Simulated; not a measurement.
Compare A (`C=C=NB(C)C`) with its isomer B (`BC(C)N=C=C`).

Isolated molecules relaxed with PBE0-D4/def2-TZVP; ΔE leaves out vibrations. CBS: MP2 limit from def2 TZ/QZ plus the TZ coupled-cluster correction, frozen cores. DFT in def2-TZVPP. B3LYP here is the variant with VWN-RPA as its local correlation; programs differ in this. One conformer a species, not always the lowest.

Which is lower in electronic energy at CCSD(T)/CBS, and by how much? (An estimate is asked.)

The program gave: A, by 56.1 kcal/mol.

Give E(B) − E(A) in kcal/mol with CCSD(T)/def2-TZVPP, B3LYP-D4, B2PLYP, PBE0-D4, HF/def2-TZVPP, B3LYP, MP2/def2-TZVPP. (Best estimate.)

Computed: CCSD(T)/def2-TZVPP 55.6, B3LYP-D4 58.3, B2PLYP 57.8, PBE0-D4 58.6, HF/def2-TZVPP 54.5, B3LYP 58.9, MP2/def2-TZVPP 56.8. None reverses the order clearly.

Largest T1 diagnostic: 0.014.

In def2-TZVPP, CCSD(T) changes the Hartree–Fock value by +1.1 kcal/mol (the triples alone add +0.1 kcal/mol) and MP2 changes it by +2.3 kcal/mol.

Wall times of runs on species here (14 atoms): PBE0-D4/def2-TZVPP single point (2 runs), 3.3 to 3.8 s each; CCSD(T)/def2-TZVPP single point (2 runs), 14 to 19 min each. They ran on 4 threads of Arm Neoverse V1 or Arm Neoverse V2. The hosts were shared, and the program was a development build.
